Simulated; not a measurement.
trans-PtMe(PMe3)2Cl (C7H21ClP2Pt). Total charge 0; singlet. Geometry PBE0-D4/def2-SVP, basis def2-TZVP.

```json
{"run": "A", "HOMO (eV)": "-4.50", "LUMO (eV)": "-0.53"}
{"run": "B", "HOMO (eV)": "-4.87", "LUMO (eV)": "-0.48"}
{"run": "C", "HOMO (eV)": "-4.64", "LUMO (eV)": "-0.66"}
{"run": "D", "HOMO (eV)": "-5.76", "LUMO (eV)": "-0.11"}
{"run": "E", "HOMO (eV)": "-6.01", "LUMO (eV)": "0.09"}
```

In the def2 sets Pt takes a core potential; there is no spin–orbit coupling. B3LYP takes the VWN-RPA correlation.

Question: The runs used B3LYP, BLYP, PBE, PBE0, r2SCAN. Estimate which is which.

Answer: A BLYP (0 % exact exchange); B r2SCAN (0 % exact exchange); C PBE (0 % exact exchange); D B3LYP (20 % exact exchange); E PBE0 (25 % exact exchange). Exact exchange lowers occupied and raises empty levels; among semilocal functionals meta-GGAs tend to open the gap a little, and such runs are hard to tell apart. The gap grows from 3.97 eV (BLYP) to 6.10 eV (PBE0).

Cost: 5 timed runs behind this (inputs of 32 atoms) took 8.5 to 35 s of wall time each (median 14 s), on 6 threads of Intel Xeon at 2.7 GHz. Among them: PBE0-D4/def2-TZVP single point, 35 s. The hosts were shared, and the program was a development build.
